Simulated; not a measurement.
Se4+, configuration [Ne] 3s2 3p5 3d10 4s2 5s1 (not the ground configuration).

All-electron calculation, Dirac Kohn-Sham, PBE, spin-unpolarised, spherical densities, point nucleus; open shells fill j = l - 1/2 first. Program: a radial shooting solver on a logarithmic mesh with Libxc functionals.

Energy parts (hartree):
part                       energy
total                 -2419.49734
kinetic                2477.92362
electron-nucleus      -5765.76241
Hartree                 953.68857
exchange-correlation    -85.34711

Orbitals (lengths in bohr, moments of r in powers of bohr):
orbital  occ.  eigenvalue (hartree)      <r>     <r^2>  small-component weight
1s1/2       2             -462.3990  0.04408  0.002616                1.52e-02
2s1/2       2             -61.85452   0.1956   0.04517                2.98e-03
2p1/2       2             -55.80172   0.1684   0.03481                2.98e-03
2p3/2       4             -54.26381   0.1722   0.03626                2.91e-03
3s1/2       2             -10.49555   0.5684    0.3715                7.20e-04
3p1/2       2              -8.41274   0.5742    0.3858                6.71e-04
3p3/2       3              -8.19076   0.5841    0.3991                6.54e-04
3d3/2       4              -4.58744   0.5997    0.4420                5.42e-04
3d5/2       6              -4.55227   0.6033    0.4472                5.37e-04
4s1/2       2              -2.58397    1.509     2.568                1.48e-04
4p1/2       0              -2.05839    1.668     3.155                1.24e-04
4p3/2       0              -2.02865    1.690     3.237                1.22e-04
4d3/2       0              -1.26790    2.185     5.470                7.88e-05
4d5/2       0              -1.26442    2.192     5.504                7.85e-05
4f5/2       0              -0.71761    3.215     11.68                2.78e-05
4f7/2       0              -0.71755    3.216     11.68                2.77e-05
5s1/2       1              -1.09527    3.181     11.27                5.03e-05
6s1/2       0              -0.57990    5.472     33.36                2.57e-05

The highest occupied level is 5s1/2 at -29.804 eV. The configuration is held as typed, so some empty levels lie below it. Summed over all electrons, <r^2> = 23.88 bohr^2, which gives a Langevin (diamagnetic) susceptibility term of -18.9 x 10^-6 cm^3/mol.

Time and hardware: the calculation behind this took 0.17 s (wall time) on one thread (processor not recorded).
